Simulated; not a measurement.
Neutral argon, configuration [Ar].

Calculated with a radial shooting solver on a logarithmic mesh with Libxc functionals: scalar-relativistic Kohn-Sham, PBE, spin-unpolarised, spherical densities, point nucleus.

Energy parts (eV):
total: -14401.079
kinetic: 14476.162
electron-nucleus: -34361.573
Hartree: 6322.854
exchange-correlation: -838.522

Orbitals (lengths in bohr, moments of r in powers of bohr; r(90%) holds 90 % of the orbital's charge):
| orbital | occ. | eigenvalue (eV) | <r^2> | <1/r> | r(90%) | <r^4> |
|---|---|---|---|---|---|---|
| 1s | 2 | -3120.357 | 0.009889 | 17.69 | 0.153 | 0.0002523 |
| 2s | 2 | -296.9905 | 0.2035 | 3.552 | 0.646 | 0.07427 |
| 2p | 6 | -229.8859 | 0.1764 | 3.453 | 0.624 | 0.06588 |
| 3s | 2 | -24.2869 | 2.303 | 0.9881 | 2.14 | 9.075 |
| 3p | 6 | -10.2699 | 3.346 | 0.8280 | 2.65 | 22.21 |

The highest occupied level is 3p at -10.270 eV. Summed over all electrons, <r^2> = 26.17 bohr^2, which gives a Langevin (diamagnetic) susceptibility term of -20.7 x 10^-6 cm^3/mol. For comparison, the ionisation energy in NIST's Atomic Spectra Database is 15.760 eV (measured). In exact Kohn-Sham theory the highest level is minus the ionisation energy, but local and semilocal functionals leave it too shallow, through self-interaction and a potential that decays too fast; potentials with the right tail come closer. The density falls to 0.001 e/bohr^3 at r = 3.75 bohr.

Time and hardware: the run behind this took 0.06 s of wall time on one thread (processor not recorded).
